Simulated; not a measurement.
C2H6MoO2⁺, that is MoO2(CH3)2 with one electron fewer. Total charge 1; doublet. Geometry r2SCAN-D4/def2-SVP, that of the neutral singlet; atoms count from 1.

```xyz
11

Mo    0.279   -0.007    0.741
O     1.887   -0.287    1.167
O    -0.647    0.254    2.126
C    -0.456   -1.706   -0.245
H    -0.359   -2.621    0.361
H     0.120   -1.841   -1.179
H    -1.523   -1.549   -0.482
C     0.192    1.713   -0.455
H    -0.855    1.857   -0.779
H     0.841    1.570   -1.337
H     0.520    2.617    0.082
```

In the def2 sets Mo takes a core potential; there is no spin–orbit coupling.

(1) Estimate the Mulliken populations from the PBE0/def2-TZVP orbitals of the program.

(2) Where does the spin sit?

(3) And the Mayer bond orders between bonded heavy atoms (over 0.3)?

## Answers

(1) 
```json
{"atom": "Mo1", "charge (e)": "1.39", "spin (α − β)": "-0.25", "d electrons": "3.84"}
{"atom": "O2", "charge (e)": "-0.36", "spin (α − β)": "0.34", "d electrons": "–"}
{"atom": "O3", "charge (e)": "-0.36", "spin (α − β)": "0.34", "d electrons": "–"}
{"atom": "C4", "charge (e)": "-0.51", "spin (α − β)": "0.29", "d electrons": "–"}
{"atom": "H5", "charge (e)": "0.23", "spin (α − β)": "0.00", "d electrons": "–"}
{"atom": "H6", "charge (e)": "0.22", "spin (α − β)": "0.00", "d electrons": "–"}
{"atom": "H7", "charge (e)": "0.22", "spin (α − β)": "0.00", "d electrons": "–"}
{"atom": "C8", "charge (e)": "-0.51", "spin (α − β)": "0.29", "d electrons": "–"}
{"atom": "H9", "charge (e)": "0.22", "spin (α − β)": "0.00", "d electrons": "–"}
{"atom": "H10", "charge (e)": "0.22", "spin (α − β)": "0.00", "d electrons": "–"}
{"atom": "H11", "charge (e)": "0.23", "spin (α − β)": "0.00", "d electrons": "–"}
```
Mulliken values and Mayer orders depend strongly on the basis.

(2) Summed by element: Mo -0.25, O 0.68, C 0.58, H -0.01, of 1 unpaired in all. Largest on single atoms: O2 0.34, O3 0.34, C8 0.29.

(3) Mo1–O2 1.98 (1.69 Å); Mo1–O3 1.98 (1.69 Å); Mo1–C4 0.88 (2.10 Å); Mo1–C8 0.88 (2.10 Å).
